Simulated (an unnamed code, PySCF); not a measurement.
Species: H2F2, charge 0, multiplicity 1. SMILES: F.F
Structure (B3LYP-D3(BJ)/def2-TZVP (unnamed code) minimum search):
```
F
H 1 0.9278
H 1 1.8048 2 113.32
F 3 0.9318 1 165.24 2 0.00
```

Quantity: atomisation energy (electronic, to ground-state atoms), in kJ/mol. Correlated levels leave the core frozen unless marked. UHF or UKS for open shells. No spin-orbit coupling. Non-relativistic. The coupled-cluster limit lacks core correlation, which all-electron functionals hold. CBS(X,Y): correlation extrapolated as X^-3; Hartree-Fock from the larger set. [CCSD(T)-MP2]/basis is that difference in the basis named.

```csv
level,program,atomisation energy (kJ/mol)
BLYP-D4/def2-TZVPD,unnamed code + dftd4,1193.4
TPSS-D4/def2-TZVPD,PySCF + dftd4,1177.3
B3LYP-D3(BJ)/def2-TZVPD,unnamed code + dftd3,1178.7
PBE0/STO-3G,unnamed code,983.8
PBE0-D4/def2-TZVP,unnamed code + dftd4,1150.5
BHLYP-D4/def2-TZVPD,unnamed code + dftd4,1114.4
MN15/def2-TZVPD,PySCF,1194.3
HSE06-D4/def2-TZVPD,unnamed code + dftd4,1160.0
MP2/6-31G,unnamed code,942.7
RI-MP2/aug-cc-pVTZ,unnamed code,1221.7
RI-MP2/def2-QZVPP,unnamed code,1231.0
"RI-MP2/CBS(aug-cc-pVTZ,aug-cc-pVQZ)",unnamed code,1246.6
SCS-MP2/STO-3G,unnamed code,756.0
SCS-MP2/def2-SVPD,unnamed code,1172.3
SCS-MP2/aug-cc-pVQZ,unnamed code,1217.0
CCSD(T)/cc-pVDZ,unnamed code,1085.5
CCSD(T)/def2-SVP,unnamed code,1105.4
CCSD(T)/def2-TZVPPD,unnamed code,1180.2
"RI-MP2/CBS(aug-cc-pVTZ,aug-cc-pVQZ)+[CCSD(T)-MP2]/aug-cc-pVTZ",unnamed code,1210.1
"CCSD(T)/CBS(def2-TZVPPD,def2-QZVPPD)",unnamed code,1206.1
"CCSD(T)/CBS(aug-cc-pVTZ,aug-cc-pVQZ)",unnamed code,1207.4
```
